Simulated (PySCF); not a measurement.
Si(Cl)(F)2(NCO) (CClF2NOSi), SMILES O=C=N[Si](F)(F)Cl. Atoms are numbered in the order given.

```xyz
7

O      0.4255     3.4550     0.0000
C      0.1543     2.3221     0.0000
N     -0.1370     1.1551     0.0000
Si    -0.3698    -0.5108     0.0000
F     -1.2182    -0.9329     1.2906
F     -1.2182    -0.9329    -1.2906
Cl     1.3961    -1.5128     0.0000
```
Charge 0, spin multiplicity 1.

Geometry optimised at B3LYP-D3(BJ)/def2-SVP. Other conformers were not sampled.

Two levels are set side by side: PBE/pcSseg-1 (PySCF) and B3LYP/pcSseg-1 (PySCF). GIAO shifts against CFCl3 (¹⁹F), H2O (¹⁷O), HCl (³⁵Cl), NH3 (¹⁵N), TMS (²⁹Si), TMS (¹³C) at the same level; non-relativistic, no solvent, atoms listed together averaged. Without spin–orbit terms, shifts of atoms bonded to Cl or Br come out too high at both levels. Differences are taken from unrounded values.

| quantity | B3LYP | PBE | PBE minus B3LYP |
|---|---|---|---|
| δ(¹⁷O) of O1 (ppm) | 154.5 | 157.9 | 3.3 |
| δ(¹³C) of C2 (ppm) | 124.8 | 120.4 | -4.4 |
| δ(¹⁵N) of N3 (ppm) | 49.9 | 55.2 | 5.3 |
| δ(²⁹Si) of Si4 (ppm) | -83.4 | -79.2 | 4.2 |
| δ(¹⁹F) of F5, F6 (ppm) | -133.7 | -144.8 | -11.0 |
| δ(³⁵Cl) of Cl7 (ppm) | 57.2 | 79.1 | 21.9 |

Rough cost on one machine, each run with all the roots and properties that it gave: B3LYP against PBE within a factor of 2.
